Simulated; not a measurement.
C₄H₆F₄, SMILES `CC(F)(CF)C(F)F`. Total charge 0; spin multiplicity 1.

```xyz
14

C     0.800    0.991   -0.721
C     0.280   -0.246   -0.030
F     1.210   -1.267   -0.167
C     0.073    0.001    1.448
F    -0.496   -1.096    2.055
C    -0.999   -0.777   -0.673
F    -0.823   -0.935   -2.002
F    -1.996    0.127   -0.494
H     1.056    0.753   -1.753
H     0.046    1.779   -0.720
H     1.695    1.354   -0.212
H    -0.585    0.860    1.598
H     1.044    0.189    1.915
H    -1.306   -1.734   -0.244
```

Problem. What are the harmonic wavenumbers in cm⁻¹ at PBE0-D4/def2-TZVP (finite differences of forces, unscaled)? (An estimate is asked.)

Solution. The program gave: 75, 122, 181, 192, 248, 266, 339, 356, 458, 504, 574, 656, 809, 921, 945, 1011, 1106, 1129, 1156, 1184, 1244, 1266, 1307, 1376, 1396, 1419, 1425, 1477, 1486, 1494, 3070, 3076, 3121, 3131, 3154, 3169.

Problem. Is this a minimum?

Solution. Yes, all 36 modes are real.

Problem. Give the ideal-gas thermochemistry at 298.15 K and 1 bar (rigid rotor, harmonic oscillator; point group C1, symmetry number 1).

Solution. Zero-point energy 268.2 kJ/mol; H(298) − E = 292.5 kJ/mol; entropy 374.1 J/(mol·K), of which translation 169.6, rotation 118.5, vibration 86.0; G(298) − E = 181.0 kJ/mol. Modes under 100 cm⁻¹ are hindered rotations or soft bends, so the harmonic entropy is rough.

Wall times of runs on this molecule (14 atoms): PBE0-D4/def2-TZVP relaxation, 24 s; PBE0-D4/def2-TZVP vibrational analysis, 2.4 min. They ran on one NVIDIA H100 GPU, with 2 threads of AMD EPYC 7R13. The hosts and some GPUs were shared, so the times are rough. The program was a development build.
